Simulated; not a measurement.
Nudged elastic band run: CH₆ClOSn

Input:

```yaml
crystal:
  periodic: [false, false, false]
  atoms:
    - { symbol: Sn, position_ang: [0.058841, -0.314121, -0.211824] }
    - { symbol: H, position_ang: [-0.229329, 0.248452, 3.070533] }
    - { symbol: H, position_ang: [1.490966, -0.42288, -1.19083] }
    - { symbol: C, position_ang: [-0.94213, 1.594769, -0.391948] }
    - { symbol: H, position_ang: [-1.929266, 1.393739, -0.812361] }
    - { symbol: H, position_ang: [-1.038312, 2.068661, 0.584558] }
    - { symbol: H, position_ang: [-0.373047, 2.241052, -1.062746] }
    - { symbol: O, position_ang: [-1.284507, -1.541056, -1.020617] }
    - { symbol: H, position_ang: [-0.988946, -2.435735, -1.175012] }
    - { symbol: Cl, position_ang: [0.00103, 1.428019, 3.513646] }
magnetization:
  spin_polarized: true
  initial_magnetization: 1
basis:
  gaussian: { orbitals: def2-SVP }
hamiltonian:
  xc: { name: BHLYP }
neb:
  order_check: false
  images: 7
  f_tol: 0.03
  max_iterations: 60
  final_atoms:
    - { symbol: Sn, position_ang: [0.63288558, 0.17499644, -0.49776662] }
    - { symbol: H, position_ang: [-0.34655631, -0.90620918, 2.89880812] }
    - { symbol: H, position_ang: [1.22279517, -0.3866266, -2.02505] }
    - { symbol: C, position_ang: [-0.79586765, 1.79784258, -0.73599753] }
    - { symbol: H, position_ang: [-1.22235957, 2.05963449, 0.2336173] }
    - { symbol: H, position_ang: [-0.29459352, 2.66982047, -1.15970492] }
    - { symbol: H, position_ang: [-1.59096741, 1.46898072, -1.41012311] }
    - { symbol: O, position_ang: [-0.38268581, -1.40089907, 0.1884584] }
    - { symbol: H, position_ang: [-1.15340884, -1.14645447, 0.69487274] }
    - { symbol: Cl, position_ang: [-1.30394164, -0.07018537, 3.11628461] }
  initial_path:
    images:
      - { positions_ang: [[0.058841, -0.314121, -0.211824], [-0.229329, 0.248452, 3.070533], [1.490966, -0.42288, -1.19083], [-0.94213, 1.594769, -0.391948], [-1.929266, 1.393739, -0.812361], [-1.038312, 2.068661, 0.584558], [-0.373047, 2.241052, -1.062746], [-1.284507, -1.541056, -1.020617], [-0.988946, -2.435735, -1.175012], [0.00103, 1.428019, 3.513646]] }
      - { positions_ang: [[0.04557545, -0.23348665, -0.15983009], [-0.1734916, 0.18015949, 2.79936001], [1.53068905, -0.30781887, -1.03640773], [-0.96242597, 1.63669231, -0.46816885], [-1.96481688, 1.42045416, -0.84720188], [-1.03347465, 2.1850317, 0.46371043], [-0.40782127, 2.22082739, -1.19661701], [-1.18700775, -1.55345278, -0.9376127], [-1.07873715, -2.34538992, -0.86296278], [-0.00318922, 1.05788317, 3.54912959]] }
      - { positions_ang: [[0.03230991, -0.15285231, -0.10783618], [-0.11765421, 0.11186698, 2.52818702], [1.5704121, -0.19275774, -0.88198545], [-0.98272195, 1.67861561, -0.5443897], [-2.00036777, 1.44716933, -0.88204276], [-1.02863731, 2.3014024, 0.34286286], [-0.44259554, 2.20060278, -1.33048801], [-1.08950851, -1.56584956, -0.85460841], [-1.16852829, -2.25504484, -0.55091355], [-0.00740844, 0.68774735, 3.58461318]] }
      - { positions_ang: [[0.01904436, -0.07221796, -0.05584226], [-0.06181681, 0.04357447, 2.25701403], [1.61013515, -0.07769661, -0.72756318], [-1.00301792, 1.72053892, -0.62061055], [-2.03591865, 1.47388449, -0.91688364], [-1.02379996, 2.4177731, 0.22201529], [-0.47736981, 2.18037817, -1.46435902], [-0.99200926, -1.57824634, -0.77160411], [-1.25831944, -2.16469975, -0.23886433], [-0.01162766, 0.31761152, 3.62009678]] }
      - { positions_ang: [[0.00577882, 0.00841639, -0.00384835], [-0.00597942, -0.02471803, 1.98584103], [1.6498582, 0.03736452, -0.57314091], [-1.0233139, 1.76246223, -0.6968314], [-2.07146953, 1.50059965, -0.95172452], [-1.01896261, 2.53414379, 0.10116772], [-0.51214408, 2.16015356, -1.59823002], [-0.89451002, -1.59064312, -0.68859982], [-1.34811058, -2.07435467, 0.07318489], [-0.01584688, -0.05252431, 3.65558037]] }
      - { positions_ang: [[0.16255551, 0.0500614, -0.12732792], [-0.09112364, -0.24509082, 2.21408281], [1.54309244, -0.06863326, -0.93611818], [-0.96645234, 1.77130731, -0.70662293], [-1.85919204, 1.64035836, -0.65538906], [-0.83787034, 2.56806296, -0.21405044], [-0.78184991, 1.98736035, -1.55120329], [-0.76655397, -1.54320711, -0.46933526], [-1.29943515, -1.84237962, 0.22860686], [-0.33787057, -0.05693958, 3.52075643]] }
      - { positions_ang: [[0.3193322, 0.09170641, -0.25080749], [-0.17626786, -0.4654636, 2.44232458], [1.43632668, -0.17463104, -1.29909545], [-0.90959077, 1.7801524, -0.71641447], [-1.64691455, 1.78011707, -0.35905361], [-0.65677806, 2.60198213, -0.5292686], [-1.05155574, 1.81456714, -1.50417657], [-0.63859791, -1.4957711, -0.25007071], [-1.25075971, -1.61040457, 0.38402882], [-0.65989426, -0.06135484, 3.38593249]] }
      - { positions_ang: [[0.47610889, 0.13335142, -0.37428705], [-0.26141209, -0.68583639, 2.67056635], [1.32956092, -0.28062882, -1.66207272], [-0.85272921, 1.78899749, -0.726206], [-1.43463706, 1.91987578, -0.06271815], [-0.47568579, 2.6359013, -0.84448676], [-1.32126158, 1.64177393, -1.45714984], [-0.51064186, -1.44833509, -0.03080615], [-1.20208427, -1.37842952, 0.53945078], [-0.98191795, -0.06577011, 3.25110855]] }
      - { positions_ang: [[0.63288558, 0.17499644, -0.49776662], [-0.34655631, -0.90620918, 2.89880812], [1.22279517, -0.3866266, -2.02505], [-0.79586765, 1.79784258, -0.73599753], [-1.22235957, 2.05963449, 0.2336173], [-0.29459352, 2.66982047, -1.15970492], [-1.59096741, 1.46898072, -1.41012311], [-0.38268581, -1.40089907, 0.1884584], [-1.15340884, -1.14645447, 0.69487274], [-1.30394164, -0.07018537, 3.11628461]] }
```

Command:

```bash
$ dft run input.yaml --threads 4 --pin off --max-ram 5120MiB --backend cpu --events-out ev --progress --plain --runs-dir out
```

Output, in part (warnings, iteration lines):

```
NEB end point (image 0): max|allowed force component| = 2.381e-2 eV/Å (the criterion of neb.relax_end_points is 1.000e-2)
WARN: NEB end point (image 8): max|allowed force component| = 2.207e-1 eV/Å (the criterion of neb.relax_end_points is 1.000e-2). That is over neb.f_tol: it is no minimum, so the barrier can be far off. Relax it first
NEB iter   1: max|band force component| = 2.476e1 eV/Å  barrier→ = 7.7140 eV  barrier← = 7.7952 eV  Δτ_max = 0.2000 Å  (303 SCF iters)
NEB iter   2: max|band force component| = 2.679e0 eV/Å  barrier→ = 0.6181 eV  barrier← = 0.6993 eV  Δτ_max = 0.2000 Å  (262 SCF iters)
NEB iter   3: max|band force component| = 3.579e0 eV/Å  barrier→ = 0.5310 eV  barrier← = 0.6121 eV  Δτ_max = 0.1016 Å  (252 SCF iters)
NEB iter   4: max|band force component| = 1.277e0 eV/Å  barrier→ = 0.3114 eV  barrier← = 0.3925 eV  Δτ_max = 0.2000 Å  (252 SCF iters)
NEB iter   5: max|band force component| = 8.291e-1 eV/Å  barrier→ = 0.1474 eV  barrier← = 0.2286 eV  Δτ_max = 0.2000 Å  (249 SCF iters)
NEB iter   6: max|band force component| = 6.689e-1 eV/Å  barrier→ = 0.0849 eV  barrier← = 0.1660 eV  Δτ_max = 0.2000 Å  (252 SCF iters)
NEB iter   7: max|band force component| = 4.263e-1 eV/Å  barrier→ = 0.0533 eV  barrier← = 0.1345 eV  CI = image 3  Δτ_max = 0.1989 Å  (248 SCF iters)
NEB iter   8: max|band force component| = 4.113e-1 eV/Å  barrier→ = 0.0642 eV  barrier← = 0.1454 eV  CI = image 3  Δτ_max = 0.1948 Å  (248 SCF iters)
NEB iter   9: max|band force component| = 2.652e-1 eV/Å  barrier→ = 0.0638 eV  barrier← = 0.1450 eV  CI = image 3  Δτ_max = 0.1996 Å  (249 SCF iters)
NEB iter  10: max|band force component| = 2.772e-1 eV/Å  barrier→ = 0.0679 eV  barrier← = 0.1491 eV  CI = image 3  Δτ_max = 0.1006 Å  (244 SCF iters)
NEB iter  11: max|band force component| = 2.262e-1 eV/Å  barrier→ = 0.0701 eV  barrier← = 0.1512 eV  CI = image 3  Δτ_max = 0.0998 Å  (243 SCF iters)
NEB iter  12: max|band force component| = 1.655e-1 eV/Å  barrier→ = 0.0713 eV  barrier← = 0.1524 eV  CI = image 3  Δτ_max = 0.0995 Å  (247 SCF iters)
NEB iter  13: max|band force component| = 1.325e-1 eV/Å  barrier→ = 0.0711 eV  barrier← = 0.1523 eV  CI = image 3  Δτ_max = 0.0995 Å  (245 SCF iters)
NEB iter  14: max|band force component| = 2.126e-1 eV/Å  barrier→ = 0.0766 eV  barrier← = 0.1578 eV  CI = image 3  Δτ_max = 0.0500 Å  (249 SCF iters)
NEB iter  15: max|band force component| = 2.126e-1 eV/Å  barrier→ = 0.0803 eV  barrier← = 0.1614 eV  CI = image 3  Δτ_max = 0.1001 Å  (242 SCF iters)
NEB iter  16: max|band force component| = 1.622e-1 eV/Å  barrier→ = 0.0815 eV  barrier← = 0.1626 eV  CI = image 3  Δτ_max = 0.1003 Å  (254 SCF iters)
NEB iter  17: max|band force component| = 1.304e-1 eV/Å  barrier→ = 0.0796 eV  barrier← = 0.1607 eV  CI = image 3  Δτ_max = 0.1004 Å  (238 SCF iters)
NEB iter  18: max|band force component| = 7.469e-2 eV/Å  barrier→ = 0.0781 eV  barrier← = 0.1593 eV  CI = image 3  Δτ_max = 0.1004 Å  (240 SCF iters)
NEB iter  19: max|band force component| = 7.760e-2 eV/Å  barrier→ = 0.0761 eV  barrier← = 0.1572 eV  CI = image 3  Δτ_max = 0.1004 Å  (259 SCF iters)
NEB iter  20: max|band force component| = 2.289e-1 eV/Å  barrier→ = 0.0737 eV  barrier← = 0.1549 eV  CI = image 3  Δτ_max = 0.0501 Å  (248 SCF iters)
NEB iter  21: max|band force component| = 1.155e-1 eV/Å  barrier→ = 0.0720 eV  barrier← = 0.1532 eV  CI = image 3  Δτ_max = 0.0502 Å  (254 SCF iters)
NEB iter  22: max|band force component| = 7.951e-2 eV/Å  barrier→ = 0.0705 eV  barrier← = 0.1517 eV  CI = image 3  Δτ_max = 0.0500 Å  (252 SCF iters)
NEB iter  23: max|band force component| = 6.638e-2 eV/Å  barrier→ = 0.0690 eV  barrier← = 0.1502 eV  CI = image 3  Δτ_max = 0.0500 Å  (243 SCF iters)
NEB iter  24: max|band force component| = 5.123e-2 eV/Å  barrier→ = 0.0674 eV  barrier← = 0.1485 eV  CI = image 3  Δτ_max = 0.0991 Å  (245 SCF iters)
NEB iter  25: max|band force component| = 6.765e-2 eV/Å  barrier→ = 0.0636 eV  barrier← = 0.1448 eV  CI = image 3  Δτ_max = 0.0989 Å  (244 SCF iters)
NEB iter  26: max|band force component| = 8.219e-2 eV/Å  barrier→ = 0.0591 eV  barrier← = 0.1403 eV  CI = image 3  Δτ_max = 0.1016 Å  (246 SCF iters)
NEB iter  27: max|band force component| = 6.568e-2 eV/Å  barrier→ = 0.0547 eV  barrier← = 0.1359 eV  CI = image 3  Δτ_max = 0.1023 Å  (255 SCF iters)
NEB iter  28: max|band force component| = 1.042e-1 eV/Å  barrier→ = 0.0503 eV  barrier← = 0.1315 eV  CI = image 3  Δτ_max = 0.0504 Å  (258 SCF iters)
NEB iter  29: max|band force component| = 1.892e-1 eV/Å  barrier→ = 0.0481 eV  barrier← = 0.1292 eV  CI = image 3  Δτ_max = 0.0253 Å  (253 SCF iters)
NEB iter  30: max|band force component| = 5.778e-2 eV/Å  barrier→ = 0.0466 eV  barrier← = 0.1278 eV  CI = image 3  Δτ_max = 0.0506 Å  (258 SCF iters)
NEB iter  31: max|band force component| = 4.651e-2 eV/Å  barrier→ = 0.0438 eV  barrier← = 0.1249 eV  CI = image 3  Δτ_max = 0.0505 Å  (246 SCF iters)
NEB iter  32: max|band force component| = 3.953e-2 eV/Å  barrier→ = 0.0411 eV  barrier← = 0.1222 eV  CI = image 3  Δτ_max = 0.0504 Å  (245 SCF iters)
NEB iter  33: max|band force component| = 4.451e-2 eV/Å  barrier→ = 0.0393 eV  barrier← = 0.1205 eV  CI = image 3  Δτ_max = 0.0503 Å  (250 SCF iters)
NEB iter  34: max|band force component| = 5.955e-2 eV/Å  barrier→ = 0.0390 eV  barrier← = 0.1202 eV  CI = image 3  Δτ_max = 0.0502 Å  (250 SCF iters)
NEB iter  35: max|band force component| = 7.594e-2 eV/Å  barrier→ = 0.0396 eV  barrier← = 0.1208 eV  CI = image 3  Δτ_max = 0.0505 Å  (248 SCF iters)
NEB iter  36: max|band force component| = 7.020e-2 eV/Å  barrier→ = 0.0382 eV  barrier← = 0.1194 eV  CI = image 3  Δτ_max = 0.0502 Å  (252 SCF iters)
NEB iter  37: max|band force component| = 1.403e-1 eV/Å  barrier→ = 0.0360 eV  barrier← = 0.1171 eV  CI = image 3  Δτ_max = 0.0250 Å  (247 SCF iters)
NEB iter  38: max|band force component| = 5.119e-2 eV/Å  barrier→ = 0.0349 eV  barrier← = 0.1160 eV  CI = image 3  Δτ_max = 0.0504 Å  (242 SCF iters)
NEB iter  39: max|band force component| = 7.220e-2 eV/Å  barrier→ = 0.0334 eV  barrier← = 0.1145 eV  CI = image 3  Δτ_max = 0.0251 Å  (233 SCF iters)
NEB iter  40: max|band force component| = 4.013e0 eV/Å  barrier→ = 0.0330 eV  barrier← = 0.1142 eV  CI = image 4  Δτ_max = 0.0250 Å  (239 SCF iters)
NEB iter  41: max|band force component| = 2.092e-1 eV/Å  barrier→ = 0.0353 eV  barrier← = 0.1165 eV  CI = image 3  Δτ_max = 0.0500 Å  (216 SCF iters)
NEB iter  42: max|band force component| = 4.059e0 eV/Å  barrier→ = 0.0330 eV  barrier← = 0.1142 eV  CI = image 4  Δτ_max = 0.0937 Å  (250 SCF iters)
NEB iter  43: max|band force component| = 1.214e0 eV/Å  barrier→ = 0.1135 eV  barrier← = 0.1947 eV  CI = image 3  Δτ_max = 0.2000 Å  (237 SCF iters)
NEB iter  44: max|band force component| = 3.943e0 eV/Å  barrier→ = 0.0324 eV  barrier← = 0.1136 eV  CI = image 4  Δτ_max = 0.1831 Å  (240 SCF iters)
NEB iter  45: max|band force component| = 1.519e0 eV/Å  barrier→ = 0.1068 eV  barrier← = 0.1879 eV  CI = image 3  Δτ_max = 0.2000 Å  (248 SCF iters)
NEB iter  46: max|band force component| = 3.046e-1 eV/Å  barrier→ = 0.0437 eV  barrier← = 0.1248 eV  CI = image 3  Δτ_max = 0.1970 Å  (245 SCF iters)
NEB iter  47: max|band force component| = 3.786e0 eV/Å  barrier→ = 0.0281 eV  barrier← = 0.1092 eV  CI = image 4  Δτ_max = 0.1551 Å  (243 SCF iters)
NEB iter  48: max|band force component| = 1.121e0 eV/Å  barrier→ = 0.1153 eV  barrier← = 0.1965 eV  CI = image 3  Δτ_max = 0.2000 Å  (245 SCF iters)
NEB iter  49: max|band force component| = 5.518e-1 eV/Å  barrier→ = 0.0610 eV  barrier← = 0.1422 eV  CI = image 3  Δτ_max = 0.1907 Å  (240 SCF iters)
NEB iter  50: max|band force component| = 2.533e-1 eV/Å  barrier→ = 0.0355 eV  barrier← = 0.1166 eV  CI = image 3  Δτ_max = 0.1750 Å  (250 SCF iters)
NEB iter  51: max|band force component| = 1.698e-1 eV/Å  barrier→ = 0.0288 eV  barrier← = 0.1100 eV  CI = image 3  Δτ_max = 0.1907 Å  (250 SCF iters)
NEB iter  52: max|band force component| = 1.869e-1 eV/Å  barrier→ = 0.0303 eV  barrier← = 0.1115 eV  CI = image 3  Δτ_max = 0.1004 Å  (243 SCF iters)
NEB iter  53: max|band force component| = 1.795e-1 eV/Å  barrier→ = 0.0314 eV  barrier← = 0.1125 eV  CI = image 3  Δτ_max = 0.1006 Å  (249 SCF iters)
NEB iter  54: max|band force component| = 1.949e-1 eV/Å  barrier→ = 0.0324 eV  barrier← = 0.1136 eV  CI = image 3  Δτ_max = 0.1004 Å  (248 SCF iters)
NEB iter  55: max|band force component| = 3.016e-1 eV/Å  barrier→ = 0.0322 eV  barrier← = 0.1134 eV  CI = image 3  Δτ_max = 0.0998 Å  (248 SCF iters)
NEB iter  56: max|band force component| = 2.754e-1 eV/Å  barrier→ = 0.0320 eV  barrier← = 0.1132 eV  CI = image 3  Δτ_max = 0.0983 Å  (247 SCF iters)
NEB iter  57: max|band force component| = 2.510e-1 eV/Å  barrier→ = 0.0311 eV  barrier← = 0.1123 eV  CI = image 3  Δτ_max = 0.1004 Å  (235 SCF iters)
NEB iter  58: max|band force component| = 2.664e-1 eV/Å  barrier→ = 0.0299 eV  barrier← = 0.1110 eV  CI = image 3  Δτ_max = 0.1005 Å  (242 SCF iters)
NEB iter  59: max|band force component| = 2.955e-1 eV/Å  barrier→ = 0.0285 eV  barrier← = 0.1097 eV  CI = image 3  Δτ_max = 0.1001 Å  (236 SCF iters)
NEB iter  60: max|band force component| = 3.093e-1 eV/Å  barrier→ = 0.0272 eV  barrier← = 0.1083 eV  CI = image 3  Δτ_max = 0.0505 Å  (249 SCF iters)
Error: NEB band did not converge after 60 iterations: max|band force component| = 3.09e-1 eV/Å (threshold 3.0e-2); raise `neb.max_iterations` in a new run, which can start from the last band evaluated (`neb.initial_path`, with `crystal.atoms` and `neb.final_atoms` set to its first and last images), …
```

It did not converge within its limit. The band didn't meet its force threshold, so its energies are provisional: the largest band force was still 0.31 eV/Å, and over the last iterations the top stayed at 0.03 eV. Neighbouring images lie up to 2.4 Å apart, so the band is torn or far too coarse. The end points aren't both relaxed to the band's threshold either. Inner images lie below an end point, which means an intermediate or an end that isn't the lowest structure nearby.

Final band:

```json
{"image": "0", "path coordinate (Å)": "0.00", "energy (kJ/mol)": "0.0"}
{"image": "1", "path coordinate (Å)": "1.37", "energy (kJ/mol)": "-0.8"}
{"image": "2", "path coordinate (Å)": "2.74", "energy (kJ/mol)": "0.0"}
{"image": "3", "path coordinate (Å)": "4.11", "energy (kJ/mol)": "2.6"}
{"image": "4", "path coordinate (Å)": "6.50", "energy (kJ/mol)": "-2.8"}
{"image": "5", "path coordinate (Å)": "8.89", "energy (kJ/mol)": "-17.1"}
{"image": "6", "path coordinate (Å)": "11.29", "energy (kJ/mol)": "-40.3"}
{"image": "7", "path coordinate (Å)": "13.70", "energy (kJ/mol)": "-41.7"}
{"image": "8", "path coordinate (Å)": "16.10", "energy (kJ/mol)": "-7.8"}
```

The run took 19 min on 4 threads of Arm Neoverse V1 (shared host), peak memory 0.36 GiB.
